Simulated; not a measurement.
A made-up structure of C₂H₅OSi (charge +1), closed shell:

```
atom    x (Å)    y (Å)    z (Å)
  O1   2.2088  -0.5377  -0.0771
  C2   1.3169   0.0226  -0.2330
  C3   0.1927   0.6590  -0.3917
 Si4  -0.8075  -0.5124   0.4150
  H5  -0.1186   0.7816  -1.5277
  H6   0.1648   1.7047   0.1634
  H7  -1.9210   0.3738   0.1087
  H8  -0.7085  -1.8842  -0.3885
  H9  -0.3276  -0.6075   1.9309
```

It is relaxed with PBE-D4/def2-SVP and then PBE0-D4/def2-TZVP. Atoms count as bonded within 1.22 times the sum of their covalent radii (H–H: 0.88 Å). The end point is not checked to be a true minimum.

Question: Does its bonding change? (A judgement: the text doesn't fix the answer.)

Answer: The calculation gives: No: no bond forms or breaks.

Where it ends: The first stage lowers the energy by 2.20 eV in 7 steps. It ends as C₂H₅OSi ([O][C][CH2][SiH3]), total charge +1:
O1  (2.600, -0.357, -0.237)
C2  (1.590, 0.115, -0.328)
C3  (0.308, 0.643, -0.403)
Si4  (-1.033, -0.546, 0.471)
H5  (0.042, 0.760, -1.462)
H6  (0.302, 1.617, 0.103)
H7  (-2.271, 0.223, 0.254)
H8  (-0.947, -1.816, -0.273)
H9  (-0.591, -0.638, 1.875)
(Å)

Labels in which every atom is bracketed show which atoms are joined, not bond orders.

For scale, one of the runs: PBE0-D4/def2-TZVP relaxation, 160 basis functions, launched by `dft run in.yaml --threads 2 --pin off --events-out ev --progress --plain --max-ram 4352MiB`. Hardware: 2 CPU threads of an Arm Neoverse V1, shared host. Wall time about 21 s.
